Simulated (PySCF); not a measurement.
In2(mu-NH2)2(Cl)4 (Cl₄H₄In₂N₂), SMILES [NH2][In]([Cl])[Cl].[Cl][In]([Cl])[NH2] (of the two monomers; the molecule is their bridged dimer), neutral, multiplicity 1.

The structure is a stationary point at B3LYP-D3(BJ)/def2-SVP. The isomer is the one that the SMILES or the coordinates give; other isomers of the formula were not compared. The def2 effective core potentials stand for the cores of In; spin–orbit coupling is left out. Other conformers were not sampled.

The numbers are results of r2SCAN/def2-SVP (PySCF), not measurements.

Symmetry labels are those of the subgroup D2h that the program uses (full group D2h).

Q: List the valence orbital energies around the gap with their symmetry. (The exact figures need the calculation; the answer reports its results.)

A: 
| orbital | symmetry | energy (eV) |
|---|---|---|
| HOMO−7 | B3u | -8.07 |
| HOMO−6 | Ag | -7.97 |
| HOMO−5 | B1g | -7.85 |
| HOMO−4 | Au | -7.85 |
| HOMO−3 | B2u | -7.82 |
| HOMO−2 | B1u | -7.80 |
| HOMO−1 | B3g | -7.79 |
| HOMO | B2g | -7.72 |
| LUMO | Ag | -2.89 |
| LUMO+1 | B1u | -2.08 |
| LUMO+2 | B3u | -0.89 |
| LUMO+3 | B2u | 0.16 |
